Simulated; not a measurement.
Calculated with an electronic-structure code (gas phase, PBE0-D4/def2-TZVP geometries, no zero-point term in ΔE). CBS: MP2 limit from def2 TZ/QZ plus the TZ coupled-cluster correction, frozen cores. This one scheme is used for every species. DFT in def2-TZVPP. Elements past krypton have def2 core potentials. For In outer-core shells are correlated without core-valence functions, which leaves a few kJ/mol of doubt a bond. One conformer a species, not always the lowest.

Reaction (ligand exchange at the In–O bond): `C[O][In]([CH3])[OH]` + NH₃ → `C[O][In]([CH3])[NH2]` + H₂O

**Question.** Is it downhill or uphill in electronic energy at CCSD(T)/CBS, and by how much? (Estimate.)

**Answer.** Computed: Uphill: ΔE = +20.4 kJ/mol.

**Question.** What do these levels give: LDA (SPW92), PBE-QIDH, r2SCANh, RPA@PBE/def2-TZVPP, CCSD/def2-SVP, SCS-MP2/def2-QZVPP? (Best estimate.)

**Answer.** Computed: LDA (SPW92) 19.8, PBE-QIDH 21.7, r2SCANh 26.4, RPA@PBE/def2-TZVPP 23.0, CCSD/def2-SVP 28.5, SCS-MP2/def2-QZVPP 22.5 kJ/mol.

Largest T1 diagnostic among the species: 0.015.

From BLYP to BHLYP (50 % exact exchange), in def2-TZVPP and without D4, ΔE moves by −6.9 kJ/mol. In def2-TZVPP, CCSD(T) changes the Hartree–Fock value by −5.7 kJ/mol (the triples alone add +0.2 kJ/mol) and MP2 changes it by −6.9 kJ/mol.

Wall-clock times of runs on species here: PBE0-D4/def2-TZVP vibrational analysis (4 runs), 0.8 s to 4.9 min each. They ran on 2 to 4 threads of AMD EPYC 7R13 or Intel Xeon Platinum 8259CL (where recorded), plus one NVIDIA H100 GPU for one of the runs. Some shared hosts and GPUs; development build.
